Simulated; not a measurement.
Q: Coulomb parameter of the 5f shell of the mendelevium ion Md2+ in the model configuration [Rn] 5f12 7s1, as a second difference U = [E(n + 0.5) + E(n - 0.5) - 2 E(n)] / (0.5)^2 with all orbitals relaxed. "Bare": the charge of the atom changes with n. "Screened": the 7s shell takes up the change at fixed total charge, which measures U(5f,5f) + U(7s,7s) - 2 U(5f,7s). All-electron calculation, scalar-relativistic Kohn-Sham, PBE, spin-unpolarised, spherical densities, point nucleus. Program: a radial shooting solver on a logarithmic mesh with Libxc functionals. Estimate both.

A: U(bare) = 15.329 eV, U(screened by 7s) = 4.844 eV, against the Slater integral F0(5f,5f) = 23.925 eV with frozen orbitals.

Time and hardware: 5 timed runs behind this took 0.22 to 0.23 s of wall time each (median 0.22 s), on one thread (processor not recorded).
